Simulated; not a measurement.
Reaction (redistribution): `O[SiH2]S[SiH3]` + `CC[Se][SiH3]` → `[SiH3]C[Se][SiH3]` + `CS[SiH2]O`

Calculated with an electronic-structure code (gas phase, PBE0-D4/def2-TZVP geometries, no zero-point term in ΔE). CBS: MP2 limit from def2 TZ/QZ plus the TZ coupled-cluster correction, frozen cores. DFT in def2-TZVPP. For Se outer-core shells are correlated without core-valence functions, which leaves a few kJ/mol of doubt a bond. Scalar relativity is left out up to krypton. Each species was taken in one conformer, which may not be the lowest.

```csv
level,ΔE (kJ/mol)
PBE-D4,77.0
B2PLYP,80.3
```

**Question.** What does CCSD(T)/CBS give? (Estimate.)

**Answer.** The program gave: +80.6 kJ/mol. The listed levels differ from it by -3.6, -0.3 kJ/mol.

Largest T1 diagnostic among the species: 0.012.

From PBE to PBE0 (25 % exact exchange), in def2-TZVPP and without D4, ΔE moves by +3.6 kJ/mol.

CCSD(T)/CBS has its own doubt, a few kJ/mol and more with outer-core shells, so smaller differences from it don't rank the levels.

Wall-clock times of runs on species here: CCSD(T)/def2-TZVPP single point (4 runs), 2.2 to 3.5 min each. They ran on 2 to 4 threads of AMD EPYC 7B13 or Arm Neoverse V1 (where recorded). Some shared hosts; development build.
